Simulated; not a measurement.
Results of a calculation; reference values are marked as such.
Dispersion coefficients C6 (hartree bohr^6) between ground-configuration atoms and ions, from the Casimir-Polder integral (3/pi) of alpha_A(iw) alpha_B(iw). Level of theory: scalar-relativistic Kohn-Sham, LDA (Slater exchange, Perdew-Wang correlation), spin-polarised, spherical densities, finite nucleus; open shells are filled with parallel spins first; Fermi nuclear charge, rms radius of each element as measured or else 0.836 A^(1/3) + 0.57 fm (a radial shooting solver on a logarithmic mesh with Libxc functionals). Response by self-consistent Sternheimer equations with the Hartree and adiabatic LDA kernel, the relativistic mass of each level held fixed and spin-orbit coupling left out. For heavy and open-shell atoms this level of theory can miss by tens of per cent.

\begin{tabular}{lrrrrrrr}
C6 & Sc & Sc+ & Sc2+ & Sc3+ & Sc4+ & Sc5+ & Sc6+ \\ \hline
Sc & 1398 &  &  &  &  &  &  \\
Sc+ & 690.9 & 344.9 &  &  &  &  &  \\
Sc2+ & 105.7 & 56.92 & 14.87 &  &  &  &  \\
Sc3+ & 53.21 & 29.61 & 9.025 & 5.731 &  &  &  \\
Sc4+ & 42.68 & 23.78 & 7.298 & 4.648 & 3.770 &  &  \\
Sc5+ & 35.17 & 19.59 & 5.997 & 3.818 & 3.098 & 2.545 &  \\
Sc6+ & 29.75 & 16.53 & 5.001 & 3.172 & 2.573 & 2.115 & 1.758 \\
\end{tabular}

Static polarisabilities (bohr^3): Sc ([Ar] 3d1 4s2) 114.7, Sc+ ([Ar] 3d1 4s1) 52.78, Sc2+ ([Ar] 3d1) 5.035, Sc3+ ([Ar]) 2.163, Sc4+ ([Ne] 3s2 3p5) 1.729, Sc5+ ([Ne] 3s2 3p4) 1.429, Sc6+ ([Ne] 3s2 3p3) 1.219. The combination rule 2 Ca Cb / ((alpha_b/alpha_a) Ca + (alpha_a/alpha_b) Cb) gives 25.68 for Sc+-Sc3+, against 29.61 from the integral.

Run times: 7 timed runs behind this took 0.86 to 1.4 s of wall time each (median 0.98 s), on one thread (processor not recorded).
